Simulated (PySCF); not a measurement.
Am: excitation energy

Am [Rn] 5f7 7s2 (8S) → Am [Rn] 5f7 6d2 (10F), as a difference of total energies. Calculation: PySCF 2.14, in cc-pVDZ-X2C (9s8p6d4f1g, 100 functions); the spin-free X2C one-electron Hamiltonian (Gaussian nucleus). The calculations carry no spin-orbit coupling.

| method | excitation energy (cm⁻¹) |
| --- | --- |
| UHF | 30081 |
| BP86 | 34229 |
| BLYP | 36461 |
| wB97X-V | 35696 |
